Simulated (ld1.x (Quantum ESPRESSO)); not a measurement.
**uranium: excitation energies, all-electron against PAW**

ld1.x (Quantum ESPRESSO) 7.5 input, shortened:

```
&input
   title='U', zed=92., rel=2, dft='PBESOL', iswitch=3,
   config='[Rn] 5f3 6d1 7s2 7p0', rel_dist='average'
 /
 &inputp
   pseudotype=3, lpaw=.true., tm=.true., lloc=-2, rcloc=2.45,
   nlcc=.false.,
   which_augfun='BESSEL', rmatch_augfun=1.65
 /
8
6S  1  0   2.00   0.00  2.35  2.60  0.0
7S  2  0   2.00   0.00  2.35  2.60  0.0
6P  2  1   6.00   0.00  2.35  2.90  0.0
7P  3  1   0.00   0.00  2.35  2.90  0.0
6D  3  2   1.00   0.00  2.80  3.15  0.0
6D  3  2   0.00   0.95  2.80  3.15  0.0
5F  4  3   3.00   0.00  1.50  1.85  0.0
5F  4  3   0.00   0.15  1.50  1.85  0.0
 &test
   configts(1)='5f3 6s2 6p6 6d1 7s2 7p0'
 /
```

Open shells are filled in proportion to 2j + 1 (rel_dist='average').

Energies are relative to the spin-unpolarised reference configuration 5f3 6s2 6p6 6d1 7s2 7p0; without spin polarisation the order of configurations can differ from experiment. Not all tests gave a result: test run stopped at test 7 of 7 (negative rho).

```json
{"valence configuration": "5f3 6s2 6p6 6d1 7s1 7p0", "charge": "+1", "ΔE all-electron (eV)": "6.754", "error AE − PS (meV)": "-0.3"}
{"valence configuration": "5f3 6s2 6p6 6d1 7s0 7p0", "charge": "+2", "ΔE all-electron (eV)": "18.789", "error AE − PS (meV)": "-0.5"}
{"valence configuration": "5f3 6s2 6p6 6d0 7s0 7p0", "charge": "+3", "ΔE all-electron (eV)": "36.873", "error AE − PS (meV)": "-0.1"}
{"valence configuration": "5f4 6s2 6p6 6d0 7s1 7p0", "charge": "+1", "ΔE all-electron (eV)": "6.303", "error AE − PS (meV)": "-26"}
{"valence configuration": "5f3 6s2 6p6 6d1.5 7s1.5 7p0", "charge": "0", "ΔE all-electron (eV)": "0.973", "error AE − PS (meV)": "0.0"}
{"valence configuration": "5f2 6s2 6p6 6d1 7s2 7p0", "charge": "+1", "ΔE all-electron (eV)": "8.325", "error AE − PS (meV)": "-21"}
```

Levels in the configuration 5f3 6s2 6p6 6d1 7s0 7p0:

```tsv
level	all-electron (eV)	pseudo (eV)
5f j=5/2	-16.684	-16.672
5f j=7/2	-15.834	-15.823
6s j=1/2	-60.725	-60.716
6p j=1/2	-43.003	-42.997
6p j=3/2	-34.033	-34.030
6d j=3/2	-14.558	-14.557
6d j=5/2	-13.865	-13.866
```

ld1.x printed “convergence not achieved” for 6 of the counted tests; their residual had stalled under 1e-8, short of the target of 1e-14.

The ghost test of this file was not conclusive.

The calculation behind this took 13 s of wall time on one thread (processor not recorded).
